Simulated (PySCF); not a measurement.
## Two-component Hartree-Fock for U(91+) (uranium, charge +91)

Start: 1s1; 1s1/2 filled at m_j = +1/2. Calculated with PySCF 2.14 in an even-tempered Gaussian basis (14 s from 380 bohr⁻², ratio 2.4; 12 p from 500 bohr⁻², ratio 2.4; 3 d from 1500 bohr⁻², ratio 2.6; 3 f from 2300 bohr⁻², ratio 2.6): generalised Hartree-Fock with the X2C-1e Hamiltonian and a Gaussian nucleus; one run each with spin-orbit coupling (SO) switched off, then screened by Boettger's factors, then bare.

| spinor shell | electrons | ε, spin-free (eV) | ε, screened SO (eV) | ε, bare SO (eV) | weight of nominal j (screened SO) | rms radius, screened SO (bohr) |
| --- | --- | --- | --- | --- | --- | --- |
| 1s1/2 | 1 | -132087.6 | -132087.6 | -132087.6 | 1.000 | 0.0151 |

```csv
quantity,spin-free,screened SO,bare SO
E (hartree),-4854.12920,-4854.12920,-4854.12920
M_J,1/2,1/2,1/2
⟨J²⟩,0.750,0.750,0.750
⟨L²⟩,0.000,0.000,0.000
⟨S²⟩,0.750,0.750,0.750
```

Breit and QED terms are absent; they matter most for the inner s and p1/2 levels.

Densities and radii are taken from the X2C orbitals without a picture-change correction, which distorts them close to the nucleus.

Without spin-orbit coupling the j labels of p, d and f shells carry no meaning; the spin-free column gives the mean over the occupied spinors of each nl shell.
